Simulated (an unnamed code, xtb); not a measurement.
One start, two levels: GeC(CH3)2, start arrangement: linear.

```xyz
10

Ge    -0.2485    -0.5267    -0.5544
C      0.3572     0.7572     0.7971
C     -0.8541    -1.8106    -1.9058
H     -1.0208    -1.2930    -2.8505
H     -0.0945    -2.5801    -2.0428
H     -1.7844    -2.2735    -1.5767
C      0.8269     1.7529     1.8451
H      0.9936     1.2353     2.7898
H      1.7572     2.2159     1.5160
H      0.0673     2.5225     1.9821
```
Charge 0, spin multiplicity 1.

With GFN2-xTB in xtb the first stationary point (minimum) lies 60.1 kcal/mol below the start; the network of the start is kept, and the end is three-dimensional, 9 bonds (1 C with 2 neighbours, 2 C with 4 neighbours, 1 Ge with 2 neighbours).

Task: What does B3LYP (VWN5)-D3(BJ)/def2-TZVP, restricted in the unnamed code give from the same start?

Result: The same connectivity: the first stationary point (saddle of order 2, 246i, 246i cm⁻¹ (smaller imaginary values count as noise); C3v, probably held by the symmetry of the start) lies 37.2 kcal/mol below the start; after following the imaginary mode down by a further 11.1 kcal/mol, the network of the start is kept, and the end is three-dimensional, 9 bonds (1 C with 2 neighbours, 2 C with 4 neighbours, 1 Ge with 2 neighbours); point group Cs.
Bonds (Å): Ge1–C2 1.742, Ge1–C3 1.995, C2–C7 1.454, C3–H4 1.088, C3–H5 1.088, C3–H6 1.087, C7–H8 1.096, C7–H9 1.101, C7–H10 1.096; angles (°): C2–Ge1–C3 118.5, Ge1–C2–C7 155.7, Ge1–C3–H4 108.9, Ge1–C3–H5 108.9, Ge1–C3–H6 108.9, H4–C3–H5 110.1, H4–C3–H6 110.0, H5–C3–H6 110.0, C2–C7–H8 114.0, C2–C7–H9 106.1, C2–C7–H10 114.0, H8–C7–H9 106.3, H8–C7–H10 109.5, H9–C7–H10 106.3. B3LYP (VWN5)-D3(BJ): Another start of this set ends 36.0 kcal/mol lower at this level (C[C](C)=[Ge]; C2v). Bonds are judged by distance (1.2 times the sum of covalent radii, 1.32 for bridging hydrogen, 1.5 where pieces are held stiffly; atoms across a flat four-ring of two O, N, S or halogen bridges, and doubly bridged s-block atoms, are not joined).
